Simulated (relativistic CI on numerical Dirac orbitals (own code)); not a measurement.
# Sensitivity of the levels of Cf LV to α and to the nuclear radius

Method of calculation: Dirac-Coulomb-Breit CI, KLI orbitals optimised for each configuration, derivatives by finite differences, unscaled Slater integrals, QED left out (own radial code, finite nucleus).

Configuration list (outside the closed core [Ar] 3d10): 4s2.4p6.4d8, 4s2.4p6.4d7.4f, 4s2.4p5.4d9, 4s2.4p4.4d10, 4s2.4p5.4d8.4f, 4s.4p6.4d9, 4s.4p6.4d8.4f, 4p6.4d10. Levels of other configurations are missing.

With x = (α/α₀)² − 1 an excitation energy changes as ω = ω₀ + qx; K = 2q/ω₀ is the relative enhancement. Terms are leading LS components, so labels can repeat. The field-shift factor is F = δν/δ⟨r²⟩ for the transition from the lowest level.

Lowest level 4s2.4p6.4d8 3F_4.

```csv
Level,ω₀ (cm⁻¹),q (cm⁻¹),K,F (GHz/fm²)
4s2.4p6.4d8 1D_2,42284,867.7,0.041,-1.36
4s2.4p6.4d8 1S_0,144457,7736,0.107,2.08
4s2.4p6.4d8 3F_3,606910,644200,2.12,67.4
4s2.4p6.4d8 3P_2,653312,645900,1.98,67.6
4s2.4p6.4d8 3P_1,674941,646900,1.92,69.4
4s2.4p6.4d8 1G_4,678421,641000,1.89,69.2
4s2.4p6.4d8 3F_2,1250054,1.29e+06,2.06,134
4s2.4p6.4d8 3P_0,1368145,1.289e+06,1.88,138
4s2.4p6.4d7.4f 3G°_4,2480534,20710,0.0167,145
4s2.4p6.4d7.4f 5G°_5,2498223,28310,0.0227,147
4s2.4p6.4d7.4f 3F°_3,2507271,39870,0.0318,146
4s2.4p6.4d7.4f 3P°_2,2512909,24530,0.0195,146
4s2.4p6.4d7.4f 3F°_2,2524415,28520,0.0226,144
```

At this charge energies of transitions that change n are usually good to better than 1 %, and those within a shell (Δn = 0) to a few per cent.
